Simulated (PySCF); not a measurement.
# TDDFT excited states: C2H4CuNO

Species: Cu(NCMe)(OH), C2H4CuNO (singlet state).
SMILES: `CC#[N]->[Cu][OH]`

Computed, not measured: TDDFT B3LYP/def2-SVPD, vertical, gas phase, core orbitals frozen in the response (PySCF). Geometry: PBE0-D3(BJ)/def2-SVP; no solvent, vibrations or thermal averaging.

```csv
state,E (eV),E (hartree),f,"main configurations (H = HOMO, L = LUMO)"
S1,3.66,0.1345,0.0001,H→L (97%)
S2,3.87,0.1421,0.014,"H-1→L (73%), H→L+1 (25%)"
S3,3.90,0.1434,0.0084,H-1→L+1 (97%)
S4,4.02,0.1477,0.061,"H→L+1 (60%), H-1→L (23%), H-2→L (12%)"
S5,4.32,0.1589,0.0078,"H→L+2 (88%), H→L+3 (10%)"
S6,4.61,0.1693,0.0051,"H-1→L+2 (80%), H-2→L (16%)"
S7,4.64,0.1704,0.0003,H-2→L+1 (97%)
S8,4.86,0.1787,0.0000,"H-3→L (62%), H-4→L+1 (37%)"
S9,4.86,0.1788,0.0001,"H-4→L (61%), H-3→L+1 (38%)"
S10,4.96,0.1823,0.021,"H→L+3 (77%), H→L+2 (10%)"
S11,4.98,0.1831,0.0037,"H-3→L+1 (60%), H-4→L (36%)"
S12,4.99,0.1833,0.0006,"H-4→L+1 (57%), H-3→L (33%)"
S13,5.05,0.1857,0.152,"H-2→L (50%), H-1→L+2 (16%), H-1→L+3 (14%)"
S14,5.35,0.1965,0.015,"H-2→L+2 (58%), H-1→L+3 (22%), H-2→L+3 (13%)"
```

Triplets, Tamm–Dancoff:

```csv
state,E (eV),λ (nm),"main configurations (H = HOMO, L = LUMO)"
T1,3.49,355.3,H→L+1 (94%)
T2,3.58,346.1,H→L (94%)
T3,3.71,334.4,H-1→L (95%)
T4,3.75,330.9,H-1→L+1 (94%)
```

The lowest singlet lies at 3.66 eV (339 nm, ultraviolet) and is dark (f under 0.0005); its leading configuration is HOMO→LUMO (97%). The most intense listed level is S13 at 5.05 eV (245 nm, f = 0.152), 1.39 eV above S1. S8/S9 and S11/S12 lie within about 0.01 eV of each other in each set. For S1 the Löwdin share of copper is 28% in HOMO and 11% in LUMO; for S13 the Löwdin share of copper is 76% in HOMO-2 and 11% in LUMO. Orbital energies (eV): HOMO-3 -7.20, HOMO-2 -6.88, HOMO-1 -5.93, HOMO -5.66, LUMO -1.03, LUMO+1 -0.99, LUMO+2 -0.66. The oscillator strengths of these states sum to 0.290; summed over the whole spectrum of an exact calculation they would give the number of electrons, 60 (Thomas–Reiche–Kuhn). Weighted by f, the mean energy of these states is 4.72 eV. The vertical ionisation energy (ΔSCF) is 8.00 eV, 2.66 eV above S14. Orbitals of the list HOMO-3 to LUMO+2 that lie within 0.01 eV of each other are written together with a slash and their weights summed (≥ marks a lower bound); for degenerate orbitals outside that list single weights are arbitrary. Singlets were solved by full linear response, triplets in the Tamm–Dancoff approximation. The highest level found (5.52 eV, f 0.024 so far) is left out, since the window may have cut off a degenerate partner.

The TDDFT B3LYP/def2-SVPD run behind this (9 atoms in its input) needed 52 s on one thread of Arm Neoverse V2, with a peak memory of 0.69 GiB. The host was shared, so the time is rough.
